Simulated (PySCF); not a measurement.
Compound: C2H4BClS2.
SMILES with atom numbers: `[Cl:1][B:2]1[S:3][CH2:4][CH2:5][S:6]1` (hydrogens: H7, H8 on C4; H9, H10 on C5)

Classical normal-mode samples about a GFN2-xTB optimised structure (straight steps along the modes, very soft modes damped), each followed by TDDFT PBE0/def2-SVPD, vertical, gas phase, core orbitals frozen in the response in PySCF 2.14.0, density-fitted response routines.

Bond lengths (Å) and angles (°) of the samples:

```csv
sample,T (K),GFN2-xTB energy above its optimum (eV),Cl1–B2,B2–S3,S3–C4,C4–C5,C5–S6,B2–S6,C4–H7,C4–H8,C5–H9,C5–H10,Cl1–B2–S3,Cl1–B2–S6,S3–B2–S6,B2–S3–C4
1,300,0.40,1.765,1.806,1.884,1.557,1.889,1.839,1.072,1.091,1.115,1.152,118.8,122.3,118.8,90.2
2,600,0.45,1.740,1.883,1.850,1.515,1.831,1.865,1.134,1.065,1.149,1.051,125.3,119.6,115.1,93.4
3,1000,1.34,1.878,1.724,1.712,1.507,1.940,1.757,1.149,1.085,1.153,1.029,108.7,130.8,120.5,92.6
```

**Question.** How do the ground-state energy, the excitations and the dipole respond?

**Answer.** 
```csv
sample,E0 above the lowest sample (eV),S1 (eV),f(S1),strongest of the 5 singlets computed (eV),its f,"T1, Tamm–Dancoff (eV)",HOMO–LUMO gap (eV),dipole (D)
1,0.00,5.20,0.088,5.20,0.088,4.35,6.26,3.35
2,0.06,4.96,0.084,4.96,0.084,4.13,6.00,2.97
3,0.99,5.27,0.047,6.21,0.066,4.35,6.35,4.11
```

S1, the lowest singlet of each sample whatever its character, runs from 4.96 to 5.27 eV. So few samples give neither a band width nor a mean shift. For 24 harmonic modes the classical mean potential energy is (3N − 6)kT/2 = 0.31 eV at 300 K; single samples scatter, and straight steps along bends and torsions also stretch bonds, which costs more than the harmonic energy.

Run times: 3 timed runs behind this (TDDFT PBE0/def2-SVPD; inputs of 10 atoms) took 13 to 27 s of wall time each, on one thread (processor not recorded).
